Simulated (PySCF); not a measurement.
H, charge -1, singlet (a state made from the parent by changing its charge) (in this run its highest filled SCF level lies above zero, so its values depend strongly on the basis, on diffuse functions most of all); PySCF with SVWN5/def2-SVP.

The PySCF input:
```python
from pyscf import gto, scf, dft

mol = gto.Mole()
mol.atom = '''
    H     0.000000    0.000000    0.000000
'''
mol.basis = 'def2-svp'
mol.charge = -1
mol.spin = 0
mol.verbose = 4
mol.build()

mf = dft.RKS(mol)
mf.xc = 'lda,vwn'
mf.kernel()
```

What the program printed (banner, timings and long lists left out):

```
PySCF version 2.14.0

[INPUT] verbose = 4
[INPUT] num. atoms = 1
[INPUT] num. electrons = 2
[INPUT] charge = -1
[INPUT] spin (= nelec alpha-beta = 2S) = 0
[INPUT] symmetry False subgroup None
[INPUT] Mole.unit = angstrom
[INPUT] Symbol           X                Y                Z      unit          X                Y                Z       unit  Magmom
[INPUT]  1 H      0.000000000000   0.000000000000   0.000000000000 AA    0.000000000000   0.000000000000   0.000000000000 Bohr   0.0

nuclear repulsion = 0
number of shells = 3
number of NR pGTOs = 7
number of NR cGTOs = 5
basis = def2-svp
ecp = {}

******** <class 'pyscf.dft.rks.RKS'> ********
method = RKS
initial guess = minao
damping factor = 0
level_shift factor = 0
DIIS = <class 'pyscf.scf.diis.CDIIS'>
diis_start_cycle = 1
diis_space = 8
diis_damp = 0
SCF conv_tol = 1e-09
SCF conv_tol_grad = None
SCF max_cycles = 50
direct_scf = True
direct_scf_tol = 1e-13
XC library pyscf.dft.libxc version 7.1.2
    S. Lehtola, C. Steigemann, M. J. T. Oliveira, and M. A. L. Marques,  SoftwareX 7, 1–5 (2018)
XC functionals = lda,vwn
    P. A. M. Dirac,  Math. Proc. Cambridge Philos. Soc. 26, 376 (1930)
    F. Bloch,  Z. Phys. 57, 545 (1929)
    S. H. Vosko, L. Wilk, and M. Nusair,  Can. J. Phys. 58, 1200 (1980)
radial grids:
    Treutler-Ahlrichs [JCP 102, 346 (1995); DOI:10.1063/1.469408] (M4) radial grids

becke partition: Becke, JCP 88, 2547 (1988); DOI:10.1063/1.454033
pruning grids: <function nwchem_prune>
grids dens level: 3
symmetrized grids: False
atomic radii adjust function: <function treutler_atomic_radii_adjust>
small_rho_cutoff = 0
Set gradient conv threshold to 3.16228e-05
Initial guess from minao.
tot grids = 9808
init E= -0.430220175741272
  HOMO = -0.190599181930987  LUMO = 0.461376704270087  gap/eV = 17.74117
cycle= 1 E= -0.429001473452448  delta_E= 0.00122  |g|= 0.243  |ddm|= 0.715
  HOMO = 0.242044420313117  LUMO = 0.900843363328701  gap/eV = 17.92683
cycle= 2 E= -0.454636859896659  delta_E= -0.0256  |g|= 0.102  |ddm|= 0.777
  HOMO = 0.182594828744539  LUMO = 0.820948408090125  gap/eV = 17.37049
cycle= 3 E= -0.460599246138909  delta_E= -0.00596  |g|= 0.00233  |ddm|= 0.249
  HOMO = 0.182461629121264  LUMO = 0.820364893067325  gap/eV = 17.35823
cycle= 4 E= -0.460601021674723  delta_E= -1.78e-06  |g|= 0.00148  |ddm|= 0.002
  HOMO = 0.182399652050456  LUMO = 0.820094648078823  gap/eV = 17.35256
cycle= 5 E= -0.460601577093807  delta_E= -5.55e-07  |g|= 0.00109  |ddm|= 0.000926
  HOMO = 0.182363708222553  LUMO = 0.819938338173456  gap/eV = 17.34929
cycle= 6 E= -0.460601821061391  delta_E= -2.44e-07  |g|= 0.000862  |ddm|= 0.000536
  HOMO = 0.182340204145565  LUMO = 0.819836312909244  gap/eV = 17.34715
cycle= 7 E= -0.460601949721081  delta_E= -1.29e-07  |g|= 0.000714  |ddm|= 0.00035
  HOMO = 0.1823236183928  LUMO = 0.819764417538056  gap/eV = 17.34565
cycle= 8 E= -0.460602025869973  delta_E= -7.61e-08  |g|= 0.00061  |ddm|= 0.000246
  HOMO = 0.1823112801371  LUMO = 0.819710992627072  gap/eV = 17.34453
cycle= 9 E= -0.460602074681357  delta_E= -4.88e-08  |g|= 0.000532  |ddm|= 0.000183
  HOMO = 0.182225233281985  LUMO = 0.819337126180232  gap/eV = 17.33670
cycle= 10 E= -0.46060223073852  delta_E= -1.56e-07  |g|= 1.14e-05  |ddm|= 0.00128
  HOMO = 0.182226000635667  LUMO = 0.81934403500486  gap/eV = 17.33686
cycle= 11 E= -0.460602230810484  delta_E= -7.2e-11  |g|= 9.07e-08  |ddm|= 2.68e-05
  HOMO = 0.182226032538507  LUMO = 0.819344121398559  gap/eV = 17.33687
Extra cycle  E= -0.460602230810488  delta_E= -3.44e-15  |g|= 3.85e-08  |ddm|= 3.05e-07
converged SCF energy = -0.460602230810488
```
